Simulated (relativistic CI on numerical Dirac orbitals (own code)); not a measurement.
# Radial parameters of Cf18+

Calculated at this level of theory: Dirac-Coulomb-Breit CI, KLI orbitals optimised for each configuration, a model potential for QED, unscaled Slater integrals (own radial code, finite nucleus).

Slater integrals F^k, G^k are unscaled and averaged over j, outside the closed core [Xe] 4f14; ζ comes from projecting the Hamiltonian with its Breit term on Σ l·s of the shell.

- 5d¹⁰6s5f: G^3(6s,5f) = 50680, ζ(5f) = 5889.4 cm⁻¹; <r>(6s) = 1.084, <r^2>(6s) = 1.303, <r>(5f) = 0.8462, <r^2>(5f) = 0.8138 (bohr units).
- 5d¹⁰6s6p: G^1(6s,6p) = 109390, ζ(6p) = 152310 cm⁻¹; <r>(6s) = 1.082, <r^2>(6s) = 1.296, <r>(6p) = 1.2, <r^2>(6p) = 1.601 (bohr units).
- 5d¹⁰6s6d: G^2(6s,6d) = 58422, ζ(6d) = 15362 cm⁻¹; <r>(6s) = 1.081, <r^2>(6s) = 1.294, <r>(6d) = 1.371, <r^2>(6d) = 2.091 (bohr units).

Averages of the first 10 configurations, taken without configuration mixing, which lowers the lowest level and can move excited configurations by several eV; other configurations of the list can lie among them:

```tsv
Configuration	Parity	States	Average energy above the lowest level (eV)
5d¹⁰6s²	even	1	0.8
5d¹⁰6s5f	odd	28	24.1
5d¹⁰6s6p	odd	12	48.2
5d¹⁰6s6d	even	20	107.7
5d⁹6s²5f	odd	140	144.3
5d¹⁰6s6f	odd	28	164.6
5d¹⁰5f6d	odd	140	131.1
5d¹⁰6p6d	odd	60	157.5
5d¹⁰6s6g	even	36	216.3
5d¹⁰5f5g	odd	252	172.7
```

Run time: the calculation behind this needed 3.6 s of wall time on one thread of Intel Xeon Platinum 8259CL (Skylake/Cascade Lake). The host was shared, so the time is rough.
